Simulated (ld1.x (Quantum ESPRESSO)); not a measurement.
Np RRKJ: all-electron and pseudo phase curves

ld1.x (Quantum ESPRESSO) 7.5 input, shortened:

```
&input
   title='Np', zed=93., rel=1, dft='BLYP', iswitch=3,
   config='[Rn] 5f3.5 6d1.5 7s2 7p0'
 /
 &inputp
   pseudotype=2, tm=.false., lloc=0,
   nlcc=.true., rcore=0.85
 /
4
6P  2  1   6.00   0.00  2.45  2.45  0.0
5D  3  2  10.00   0.00  1.45  1.45  0.0
5F  4  3   3.50   0.00  1.05  1.05  0.0
6S  1  0   2.00   0.00  1.95  1.95  0.0
 &test
   configts(1)='5d10 5f3.5 6s2 6p6 6d1.5 7s2 7p0'
 /
```

Occupied shells without a wave of their own: 6d, 7s. They enter only through the test configuration that unscreens the potential, and ld1.x also counts them in the model core charge.

The phase is arctan(r·u′/u) with u = r·R(r), unwrapped; energies in Ry, scanned from -10 to 5 Ry. A pole is an energy at which the radial function vanishes at the test radius. The pseudo phase is shifted by a multiple of π to meet the all-electron one at the reference energy, and phase errors are pseudo minus all-electron; the curves can meet again beyond the range given. Levels narrower than the energy grid can be missing from the lists of poles. n/a: not evaluated, since a narrow level or a reset projector energy made the automatic matching unsafe.

Task: For each channel, where are the poles, and over which energies does the pseudopotential scatter like the atom?

Result:

| channel | radius (bohr) | reference energy (Ry) | poles, all-electron | poles, pseudo | unbroken range about the reference energy with phases within 0.05 rad | phase error 1 Ry above the reference energy (rad) |
| --- | --- | --- | --- | --- | --- | --- |
| s | 2.65 | -3.76 | -3.60, 4.25 | -3.60, 2.78 | below -0.8 | -0.003 |
| p | 2.65 | -1.83 | -1.30 | -1.31 | below 0.8 | -0.004 |
| d | 2.65 | -7.83 | 1.54 | 1.89 | n/a | n/a |
| f | 2.65 | -0.41 | -0.23 | -0.23 | below 2.0 | -0.003 |

The potential misses its own reference levels by up to 0.5 eV. ld1.x takes every shell without a wave as core, so the model core holds the 6d, 7s electrons as well and exchange and correlation see them twice. This cancels in the reference configuration, but the file is broken for other ones, and its errors say nothing about a proper core correction.

Phases in the d channel:

```json
{"E (Ry)": "-10.00", "all-electron": "1.448", "pseudo": "1.448"}
{"E (Ry)": "-9.76", "all-electron": "1.446", "pseudo": "1.446"}
{"E (Ry)": "-9.52", "all-electron": "1.444", "pseudo": "1.444"}
{"E (Ry)": "-9.28", "all-electron": "1.443", "pseudo": "1.443"}
{"E (Ry)": "-9.04", "all-electron": "1.441", "pseudo": "1.441"}
{"E (Ry)": "-8.80", "all-electron": "1.439", "pseudo": "1.439"}
{"E (Ry)": "-8.56", "all-electron": "1.437", "pseudo": "1.437"}
{"E (Ry)": "-8.32", "all-electron": "1.434", "pseudo": "1.434"}
{"E (Ry)": "-8.08", "all-electron": "1.431", "pseudo": "1.431"}
{"E (Ry)": "-7.84", "all-electron": "1.349", "pseudo": "1.349"}
{"E (Ry)": "-7.60", "all-electron": "-1.710", "pseudo": "-1.710"}
{"E (Ry)": "-7.36", "all-electron": "-1.714", "pseudo": "-1.714"}
{"E (Ry)": "-7.12", "all-electron": "-1.718", "pseudo": "-1.718"}
{"E (Ry)": "-6.88", "all-electron": "-1.720", "pseudo": "-1.721"}
{"E (Ry)": "-6.64", "all-electron": "-1.724", "pseudo": "-1.724"}
{"E (Ry)": "-6.40", "all-electron": "-1.727", "pseudo": "-1.727"}
{"E (Ry)": "-6.16", "all-electron": "-1.730", "pseudo": "-1.730"}
{"E (Ry)": "-5.92", "all-electron": "-1.734", "pseudo": "-1.734"}
{"E (Ry)": "-5.68", "all-electron": "-1.738", "pseudo": "-1.738"}
{"E (Ry)": "-5.44", "all-electron": "-1.742", "pseudo": "-1.742"}
{"E (Ry)": "-5.20", "all-electron": "-1.747", "pseudo": "-1.747"}
{"E (Ry)": "-4.96", "all-electron": "-1.752", "pseudo": "-1.752"}
{"E (Ry)": "-4.72", "all-electron": "-1.757", "pseudo": "-1.757"}
{"E (Ry)": "-4.48", "all-electron": "-1.763", "pseudo": "-1.763"}
{"E (Ry)": "-4.24", "all-electron": "-1.769", "pseudo": "-1.769"}
{"E (Ry)": "-4.00", "all-electron": "-1.776", "pseudo": "-1.776"}
{"E (Ry)": "-3.76", "all-electron": "-1.784", "pseudo": "-1.784"}
{"E (Ry)": "-3.52", "all-electron": "-1.793", "pseudo": "-1.793"}
{"E (Ry)": "-3.28", "all-electron": "-1.804", "pseudo": "-1.804"}
{"E (Ry)": "-3.04", "all-electron": "-1.815", "pseudo": "-1.815"}
{"E (Ry)": "-2.80", "all-electron": "-1.829", "pseudo": "-1.829"}
{"E (Ry)": "-2.56", "all-electron": "-1.845", "pseudo": "-1.845"}
{"E (Ry)": "-2.32", "all-electron": "-1.864", "pseudo": "-1.864"}
{"E (Ry)": "-2.08", "all-electron": "-1.888", "pseudo": "-1.887"}
{"E (Ry)": "-1.84", "all-electron": "-1.919", "pseudo": "-1.917"}
{"E (Ry)": "-1.60", "all-electron": "-1.959", "pseudo": "-1.955"}
{"E (Ry)": "-1.36", "all-electron": "-2.014", "pseudo": "-2.008"}
{"E (Ry)": "-1.12", "all-electron": "-2.095", "pseudo": "-2.083"}
{"E (Ry)": "-0.88", "all-electron": "-2.226", "pseudo": "-2.200"}
{"E (Ry)": "-0.64", "all-electron": "-2.461", "pseudo": "-2.398"}
{"E (Ry)": "-0.40", "all-electron": "-2.912", "pseudo": "-2.765"}
{"E (Ry)": "-0.16", "all-electron": "-3.576", "pseudo": "-3.357"}
{"E (Ry)": "0.08", "all-electron": "-4.072", "pseudo": "-3.906"}
{"E (Ry)": "0.32", "all-electron": "-4.332", "pseudo": "-4.224"}
{"E (Ry)": "0.56", "all-electron": "-4.476", "pseudo": "-4.399"}
{"E (Ry)": "0.80", "all-electron": "-4.566", "pseudo": "-4.505"}
{"E (Ry)": "1.04", "all-electron": "-4.627", "pseudo": "-4.575"}
{"E (Ry)": "1.28", "all-electron": "-4.673", "pseudo": "-4.627"}
{"E (Ry)": "1.52", "all-electron": "-4.710", "pseudo": "-4.666"}
{"E (Ry)": "1.76", "all-electron": "-4.741", "pseudo": "-4.697"}
{"E (Ry)": "2.00", "all-electron": "-4.769", "pseudo": "-4.724"}
{"E (Ry)": "2.24", "all-electron": "-4.794", "pseudo": "-4.748"}
{"E (Ry)": "2.48", "all-electron": "-4.819", "pseudo": "-4.769"}
{"E (Ry)": "2.72", "all-electron": "-4.844", "pseudo": "-4.789"}
{"E (Ry)": "2.96", "all-electron": "-4.870", "pseudo": "-4.809"}
{"E (Ry)": "3.20", "all-electron": "-4.899", "pseudo": "-4.829"}
{"E (Ry)": "3.44", "all-electron": "-4.933", "pseudo": "-4.849"}
{"E (Ry)": "3.68", "all-electron": "-4.973", "pseudo": "-4.871"}
{"E (Ry)": "3.92", "all-electron": "-5.024", "pseudo": "-4.895"}
{"E (Ry)": "4.16", "all-electron": "-5.092", "pseudo": "-4.922"}
{"E (Ry)": "4.40", "all-electron": "-5.189", "pseudo": "-4.954"}
{"E (Ry)": "4.64", "all-electron": "-5.339", "pseudo": "-4.992"}
{"E (Ry)": "4.88", "all-electron": "-5.589", "pseudo": "-5.040"}
```

Run time: the run behind this took 4.6 s (wall time) on one thread (processor not recorded).
